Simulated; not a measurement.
Consider the formal exchange of groups at a C–Si bond: `CS[SiH]([SiH3])[CH2][InH2]` + `[AlH3]` → `[AlH2][CH2][InH2]` + `CS[SiH2][SiH3]`.

Calculated with an electronic-structure code (gas phase, PBE0-D4/def2-TZVP geometries, no zero-point term in ΔE). CBS: MP2 limit from def2 TZ/QZ plus the TZ coupled-cluster correction, frozen cores. This one scheme is used for every species. def2 core potentials past Kr. For In outer-core shells are correlated without core-valence functions, which leaves a few kJ/mol of doubt a bond. One conformer a species, not always the lowest. Close contacts that the SMILES don't draw, and that count in the energies: In···S 2.82 Å in `CS[SiH]([SiH3])[CH2][InH2]`.

```json
{"species": "`CS[SiH]([SiH3])[CH2][InH2]`", "MP2/CBS(def2) energy (Eh)": "-1248.36917"}
{"species": "`[AlH3]`", "MP2/CBS(def2) energy (Eh)": "-243.75528"}
{"species": "`[AlH2][CH2][InH2]`", "MP2/CBS(def2) energy (Eh)": "-473.39686"}
{"species": "`CS[SiH2][SiH3]`", "MP2/CBS(def2) energy (Eh)": "-1018.71348"}
```

(1) Work out ΔE.

Largest T1 diagnostic among the species: 0.013.

## Answers

(1) ΔE = (-473.39686) + (-1018.71348) − (-1248.36917) − (-243.75528) = 0.01411 Eh = +37.0 kJ/mol. CCSD(T)/CBS gives +31.3 kJ/mol.

In def2-TZVPP, CCSD(T) changes the Hartree–Fock value by +28.8 kJ/mol (the triples alone add +5.5 kJ/mol) and MP2 changes it by +34.6 kJ/mol. The D4 term adds +22.5 kJ/mol with B3LYP and +12.8 kJ/mol with PBE0; it sums over pairs of atoms, weighted by their polarisabilities, and B3LYP, whose exchange is more repulsive, gets the larger term.

B3LYP here is the variant with VWN-RPA as its local correlation; programs differ in this.

Wall-clock times of runs on species here (4 to 17 atoms): PBE0-D4/def2-TZVPP single point (4 runs), 0.35 to 3.6 s each on 2 to 4 threads, plus one NVIDIA H100 GPU for one of the runs; PBE0-D4/def2-TZVP vibrational analysis (2 runs), 6 s to 1.8 min each on 2 threads. They ran on AMD EPYC 7R13 or Arm Neoverse V1 (where recorded). Some hosts and some GPUs were shared, and the program was a development build.
